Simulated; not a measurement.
Reaction (redistribution): `CC[SiH2][AlH2]` + `FC(F)[SiH3]` → `F[CH](F)[AlH2]` + `CC[SiH2][SiH3]`

Calculated with an electronic-structure code (gas phase, PBE0-D4/def2-TZVP geometries, no zero-point term in ΔE). CBS: MP2 limit from def2 TZ/QZ plus the TZ coupled-cluster correction, frozen cores. Functionals use def2-TZVPP. B3LYP here is the variant with VWN-RPA as its local correlation; programs differ in this. Each species was taken in one conformer, which may not be the lowest. Close contacts that the SMILES don't draw, and that count in the energies: Al···F 1.96 Å in `F[CH](F)[AlH2]`.

| level | ΔE (kcal/mol) | difference from CCSD(T)/CBS |
| --- | --- | --- |
| PBE-D4 | -1.6 | -0.2 |
| r2SCAN-D4 | -2.9 | -1.5 |
| PBE0-D4 | 0.1 | 1.5 |
| B3LYP-D4 | -1.3 | 0.1 |
| ωB97X-V | -0.9 | 0.5 |
| ωB97M-V | -2.0 | -0.6 |
| B2PLYP | -1.2 | 0.2 |
| PBE | -1.2 | 0.2 |
| r2SCAN | -2.7 | -1.3 |
| PBE0 | 0.4 | 1.8 |
| B3LYP | -0.8 | 0.6 |
| HF/def2-TZVPP | 3.3 | 4.7 |
| MP2/def2-TZVPP | -1.3 | 0.1 |
| SCS-MP2/def2-TZVPP | -0.7 | 0.7 |
| CCSD/def2-TZVPP | 0.2 | 1.6 |
| CCSD(T)/def2-TZVPP | -0.8 | 0.6 |
| HF/def2-QZVPP | 2.8 | 4.2 |
| MP2/def2-QZVPP | -1.8 | -0.4 |
| SCS-MP2/def2-QZVPP | -1.2 | 0.2 |
| HF/CBS(def2) | 2.7 | 4.1 |
| MP2/CBS(def2) | -1.8 | -0.4 |
| CCSD/CBS(def2) | -0.4 | 1.0 |
| CCSD(T)/CBS | -1.4 | 0 |

Largest T1 diagnostic among the species: 0.014.

From PBE to PBE0 (25 % exact exchange), in def2-TZVPP and without D4, ΔE moves by +1.7 kcal/mol. In def2-TZVPP, CCSD(T) changes the Hartree–Fock value by −4.1 kcal/mol (the triples alone add −1.0 kcal/mol) and MP2 changes it by −4.6 kcal/mol.

CCSD(T)/CBS has its own doubt, a few kJ/mol and more with outer-core shells, so smaller differences from it don't rank the levels.

Wall-clock times of runs on species here (7 to 14 atoms): PBE-D4/def2-TZVPP single point (4 runs), 1.7 to 3 s each; B3LYP-D4/def2-TZVPP single point (4 runs), 2.7 to 6 s each; B97M-V/def2-TZVPP single point (3 runs), 5.5 to 11 s each; wB97M-V/def2-TZVPP single point (4 runs), 7.5 to 13 s each; PBE0-D4/def2-TZVP relaxation (4 runs), 16 to 33 s each; CCSD(T)/def2-TZVPP single point (4 runs), 39 s to 2.6 min each. They ran on 2 to 4 threads of AMD EPYC 7B13 or Arm Neoverse V1. The hosts were shared, and the program was a development build.
